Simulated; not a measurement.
Cartesian coordinates in Å:
```
C 1.2708 -0.2196 0.5871
C 0.2682 -0.3502 -0.5354
F 0.7765 0.2771 -1.6800
Si -1.4293 0.3845 -0.1505
F -1.2434 1.8643 0.4298
H 1.4200 0.8267 0.8600
H 2.2326 -0.6436 0.2898
H 0.9186 -0.7576 1.4713
H 0.1340 -1.4102 -0.7933
H -2.2580 0.4652 -1.3750
H -2.0901 -0.4367 0.8960
```

The species carries charge 0 and has multiplicity 1.

List the B3LYP/def2-TZVPP orbital energies in eV (the Gaussian-basis code of the program). (An estimate is asked.)

Computed: Occupied: -1799.97, -671.52, -671.30, -278.89, -277.07, -144.42, -99.79, -99.71, -99.70, -32.57, -32.46, -21.13, -17.48, -15.31, -13.98, -13.29, -12.82, -12.39, -12.34, -11.61, -11.14, -10.92, -9.62, -9.56, -8.28. Lowest empty: -0.17, 0.73, 1.06, 1.44, 1.87, 2.21, 2.91, 2.99.

B3LYP here is the variant with VWN-RPA as its local correlation; programs differ in this.
